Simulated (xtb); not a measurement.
Input for xtb:
```
$ xtb mol.xyz --gfn 1 --chrg 2 --uhf 1 --json

# file mol.xyz
7

O     -0.84317475    -0.87603590    -0.91455838
Si    -0.16941596    -0.08038194     0.34291190
O     -0.28508537     1.51773913    -0.03316397
O      1.37066024    -0.57947772     0.49097699
H     -1.58178239    -0.47345656    -1.36288875
H      0.23413609     2.15205276     0.45211068
H      1.78026866    -1.05105329    -0.23602572
```

**Question.** What does this run give for the total energy, partial charges in atom order?

**Answer.** 
The total energy is -16.3488 Eh. The partial charges in atom order is O1 -0.22, Si2 1.02, O3 -0.21, O4 -0.19, H5 0.53, H6 0.53, H7 0.54.
